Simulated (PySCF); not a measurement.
C₇H₈FOP.
Atom-mapped SMILES: `[CH3:1][P@@H:2](=[O:3])[c:4]1[cH:5][cH:6][c:7]([F:8])[cH:9][cH:10]1` (hydrogens: H11, H12, H13 on C1; H14 on P2; H15 on C5; H16 on C6; H17 on C9; H18 on C10)

The same species was optimised twice, with GFN2-xTB and with PBE0-D3(BJ)/def2-SVP (PySCF), and the same property calculations (PySCF, gas phase) were run on both structures.

```tsv
coordinate	GFN2-xTB	PBE0-D3(BJ)/def2-SVP	change
P2=O3 (Å)	1.463	1.496	+0.033
C7–F8 (Å)	1.346	1.329	-0.017
C1–P2 (Å)	1.827	1.813	-0.014
C4–C5 (Å)	1.387	1.398	+0.011
C4–C10 (Å)	1.389	1.399	+0.010
C9–C10 (Å)	1.381	1.391	+0.010
C5–C6 (Å)	1.383	1.392	+0.009
C7–C9 (Å)	1.386	1.392	+0.006
C6–C7 (Å)	1.384	1.390	+0.006
P2–C4 (Å)	1.812	1.814	+0.002
P2–C4–C10 (°)	121.7	123.6	+1.9
O3–P2–C4 (°)	114.5	112.7	-1.8
C1–P2–O3 (°)	114.0	115.3	+1.3
P2–C4–C5 (°)	117.8	116.6	-1.2
C5–C4–C10 (°)	120.5	119.8	-0.7
C1–P2–C4 (°)	106.5	105.9	-0.6
C6–C7–C9 (°)	122.3	121.9	-0.4
C5–C6–C7 (°)	118.3	118.8	+0.5
C1–P2–C4–C5 (°)	-116	-124	-8
```

Rotational constants: A = 3082, B = 604.2, C = 537.5 MHz (GFN2-xTB) against A = 3031, B = 607.0, C = 531.7 MHz (PBE0-D3(BJ)/def2-SVP). Point groups within 0.08 Å: C1 and C1.

On the GFN2-xTB structure: HOMO (eV) -7.66 [PBE0/pcSseg-1]; LUMO (eV) -1.03 [PBE0/pcSseg-1]; dipole (D) 3.51 [PBE0/pcSseg-1]; GIAO shielding of C1 (ppm) 165.2 [PBE0/pcSseg-1]; GIAO shielding of P2 (ppm) 334.5 [PBE0/pcSseg-1]; GIAO shielding of O3 (ppm) 258.9 [PBE0/pcSseg-1]; GIAO shielding of C4 (ppm) 51.8 [PBE0/pcSseg-1]; GIAO shielding of C5/C10 (mean) (ppm) 49.4 [PBE0/pcSseg-1]; GIAO shielding of C6/C9 (mean) (ppm) 65.4 [PBE0/pcSseg-1]; GIAO shielding of C7 (ppm) 11.6 [PBE0/pcSseg-1]; GIAO shielding of F8 (ppm) 279.5 [PBE0/pcSseg-1].

**Question.** What do these properties become on the PBE0-D3(BJ)/def2-SVP structure?

**Answer.** 
```json
{"property": "HOMO (eV)", "level": "PBE0/pcSseg-1", "on GFN2-xTB": "-7.66", "on PBE0-D3(BJ)/def2-SVP": "-7.63", "change": "+0.03"}
{"property": "LUMO (eV)", "level": "PBE0/pcSseg-1", "on GFN2-xTB": "-1.03", "on PBE0-D3(BJ)/def2-SVP": "-1.04", "change": "-0.01"}
{"property": "dipole (D)", "level": "PBE0/pcSseg-1", "on GFN2-xTB": "3.51", "on PBE0-D3(BJ)/def2-SVP": "3.68", "change": "+0.17"}
{"property": "energy, GFN2-xTB geometry as zero (kcal/mol)", "level": "PBE0/pcSseg-1", "on GFN2-xTB": "0.0", "on PBE0-D3(BJ)/def2-SVP": "-1.5", "change": "-1.5"}
{"property": "GIAO shielding of C1 (ppm)", "level": "PBE0/pcSseg-1", "on GFN2-xTB": "165.2", "on PBE0-D3(BJ)/def2-SVP": "164.9", "change": "-0.3"}
{"property": "GIAO shielding of P2 (ppm)", "level": "PBE0/pcSseg-1", "on GFN2-xTB": "334.5", "on PBE0-D3(BJ)/def2-SVP": "329.4", "change": "-5.1"}
{"property": "GIAO shielding of O3 (ppm)", "level": "PBE0/pcSseg-1", "on GFN2-xTB": "258.9", "on PBE0-D3(BJ)/def2-SVP": "250.2", "change": "-8.7"}
{"property": "GIAO shielding of C4 (ppm)", "level": "PBE0/pcSseg-1", "on GFN2-xTB": "51.8", "on PBE0-D3(BJ)/def2-SVP": "51.0", "change": "-0.8"}
{"property": "GIAO shielding of C5/C10 (mean) (ppm)", "level": "PBE0/pcSseg-1", "on GFN2-xTB": "49.4", "on PBE0-D3(BJ)/def2-SVP": "46.1", "change": "-3.3"}
{"property": "GIAO shielding of C6/C9 (mean) (ppm)", "level": "PBE0/pcSseg-1", "on GFN2-xTB": "65.4", "on PBE0-D3(BJ)/def2-SVP": "63.5", "change": "-1.9"}
{"property": "GIAO shielding of C7 (ppm)", "level": "PBE0/pcSseg-1", "on GFN2-xTB": "11.6", "on PBE0-D3(BJ)/def2-SVP": "11.8", "change": "+0.2"}
{"property": "GIAO shielding of F8 (ppm)", "level": "PBE0/pcSseg-1", "on GFN2-xTB": "279.5", "on PBE0-D3(BJ)/def2-SVP": "281.8", "change": "+2.3"}
```

The heavy atoms differ by 0.075 Å rms after alignment. Among bonds between heavy atoms P2=O3 changes most (+0.033 Å). Changes are differences of the printed values. Neither structure is proved a minimum here.

The values belong to the conformer `[CH3:1][P@@H:2](=[O:3])[c:4]1[cH:5][cH:6][c:7]([F:8])[cH:9][cH:10]1`: C1–P2–C4–C5 -124°.

Wall time of the runs with 18 atoms in the input: PBE0/pcSseg-1 NMR shielding (2 runs), 50 s to 1.9 min each; PBE0-D3(BJ)/def2-SVP geometry optimisation, 3 min. They ran on one thread of Arm Neoverse V1 (where recorded). The times give a sense of scale, and aren't a controlled comparison. Some hosts were shared, so the times are rough.
